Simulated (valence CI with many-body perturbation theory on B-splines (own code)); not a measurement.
# Cm73+: what the settings do

Computed by valence CI with perturbative core correlation (CI+MBPT): five valence electrons over a frozen Dirac-Fock core [Ar], a basis of 6 s, 6 p, 5 d, 5 f, 1 g functions for each j, with the one-electron correlation potential Σ1, the two-electron term Σ2, the three-electron term Σ3, Breit, model QED; selected CI, second order for the rest, scaled by the run's own slope (own B-spline code, finite nucleus).

The last digits are not significant, and no measured levels were compared; by estimate large intervals hold to a few tenths of a per cent, small ones and those within an open d or f shell to about a per cent. The list stops below the first excitations out of the core. Only levels of the ground parity were solved; by the run's estimate the other parity begins above the list, which can be wrong where configurations are misplaced.

The reference run has the lowest level (3d3/2^4 3d5/2) J=5/2 and an ionisation energy of 9182.70 eV. Its largest variational space holds 10000 state functions.

Levels are named by their leading jj configuration (3d3/2^4 stands for four electrons in 3d with j = 3/2), which in mixed levels can hold well under half, so a name can repeat and another be missing. Letters in brackets count levels of one name in rising energy.

Changed runs:
A. correlating orbitals by l 3 3 3 3 1 → 5 1 3 1 2
B. box radius (bohr) 1.5488 → 1.6; logarithmic knot step 0.27 → 0.33
C. highest l with Σ1, explicit Σ2 and valence Breit (higher l get mean screening factors) 3 → 1; scale of Σ1 1 → 0
D. size limit of the variational space 10000 → 300; second order for the rest on → off (bad on purpose)

Excitation energies of the reference run in cm⁻¹, and shifts in cm⁻¹:

| Level | Reference | A | B | C | D |
| --- | --- | --- | --- | --- | --- |
| (3d3/2^3 3d5/2^2) J=5/2 [a] | 1820920 | -145 | -1.1 | -14090 | -504 |
| (3d3/2^3 3d5/2^2) J=11/2 | 1936130 | -111 | -1.0 | +27399 | -1867 |
| (3d3/2^3 3d5/2^2) J=7/2 [a] | 1936610 | -143 | -1.1 | -169 | -357 |
| (3d3/2^3 3d5/2^2) J=3/2 [a] | 1969690 | -54 | -1.0 | -16754 | -1380 |
| (3d3/2^3 3d5/2^2) J=9/2 | 2014130 | -80 | -0.9 | +10449 | +825 |
| (3d3/2^3 3d5/2^2) J=5/2 [b] | 2068280 | -127 | -1.1 | -177 | +1010 |
| (3d3/2^3 3d5/2^2) J=7/2 [b] | 2112160 | -128 | -1.1 | -135 | +174 |
| (3d3/2^3 3d5/2^2) J=1/2 | 2138120 | -60 | -1.1 | -13331 | -1937 |
| (3d3/2^3 3d5/2^2) J=3/2 [b] | 2344980 | +59 | -1.0 | -21628 | +325 |
| Ionisation energy (eV) | 9182.70 | -0.013 | -0.0021 | +3.36 | -1.69 |

Run times: 4 timed runs behind this took 9.2 to 15 s of wall time each, on one thread of Intel Xeon 6975P-C (Granite Rapids). The hosts were shared with other jobs.
